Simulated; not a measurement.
The same silylene extrusion along the group F, Cl, Br, I.

Computed with an electronic-structure code on PBE0-D4/def2-TZVP structures; ΔE is electronic, products minus reactants. CCSD(T)/CBS is the MP2 limit (def2-TZVPP, def2-QZVPP) plus CCSD(T) − MP2 in def2-TZVPP, frozen cores. This one scheme is used for every species. Elements past krypton have def2 core potentials. For Br, I outer-core shells are correlated without core-valence functions, which leaves a few kJ/mol of doubt a bond. Scalar relativity is left out up to krypton. Each species was taken in one conformer, which may not be the lowest.

Question: Order these by ΔE at CCSD(T)/CBS, lowest first. (Best estimate.)
A. `C[SiH](O)Cl` → `CCl` + `O[SiH]`
B. `C[SiH](O)I` → `CI` + `O[SiH]`
C. `C[SiH](O)F` → `CF` + `O[SiH]`
D. `C[SiH](O)Br` → `CBr` + `O[SiH]`

Answer: B (+3.47 eV), D (+3.73 eV), A (+3.86 eV), C (+4.64 eV).

Largest T1 diagnostic: 0.016, for `O[SiH]`.

Wall-clock times of runs on species here: CCSD(T)/def2-QZVPP single point (4 runs), 8.5 to 63 s each. They ran on 2 to 4 threads of Arm Neoverse V1 or Arm Neoverse V2 (where recorded). Some shared hosts; development build.
